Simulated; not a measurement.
Consider the ligand exchange at the Si–O bond: `OC[SiH2]O[SiH3]` + `C#C[SeH]` → `C#C[Se][SiH3]` + `OC[SiH2]O`.

Program: an electronic-structure code. Geometries: PBE0-D4/def2-TZVP. ΔE: electronic, gas phase. CCSD(T)/CBS adds triple-zeta CCSD(T) − MP2 to the extrapolated MP2 energy (def2 sets, frozen cores). DFT in def2-TZVPP. B3LYP here is the variant with VWN-RPA as its local correlation; programs differ in this. For Se outer-core shells are correlated without core-valence functions, which leaves a few kJ/mol of doubt a bond. Scalar relativity is left out up to krypton. Each species was taken in one conformer, which may not be the lowest.

```json
{"species": "`OC[SiH2]O[SiH3]`", "B3LYP energy (Eh)": "-772.57557"}
{"species": "`C#C[SeH]`", "B3LYP energy (Eh)": "-2478.95108"}
{"species": "`C#C[Se][SiH3]`", "B3LYP energy (Eh)": "-2769.69947"}
{"species": "`OC[SiH2]O`", "B3LYP energy (Eh)": "-481.80915"}
```

Question: Work out ΔE.

Answer: ΔE = (-2769.69947) + (-481.80915) − (-772.57557) − (-2478.95108) = 0.01803 Eh = +47.3 kJ/mol. CCSD(T)/CBS gives +44.4 kJ/mol.

Largest T1 diagnostic among the species: 0.011.

In def2-TZVPP, CCSD(T) changes the Hartree–Fock value by −19.4 kJ/mol (the triples alone add −4.1 kJ/mol) and MP2 changes it by −23.3 kJ/mol. From PBE to PBE0 (25 % exact exchange), in def2-TZVPP and without D4, ΔE moves by +6.7 kJ/mol.

Wall times of runs on species here (5 to 13 atoms): PBE0-D4/def2-TZVPP single point (4 runs), 1.5 to 3.9 s each on 2 to 4 threads; PBE0-D4/def2-TZVP vibrational analysis (3 runs), 39 s to 2.7 min each on 2 threads. They ran on various AMD EPYC and Arm Neoverse processors. The hosts were shared, and the program was a development build.
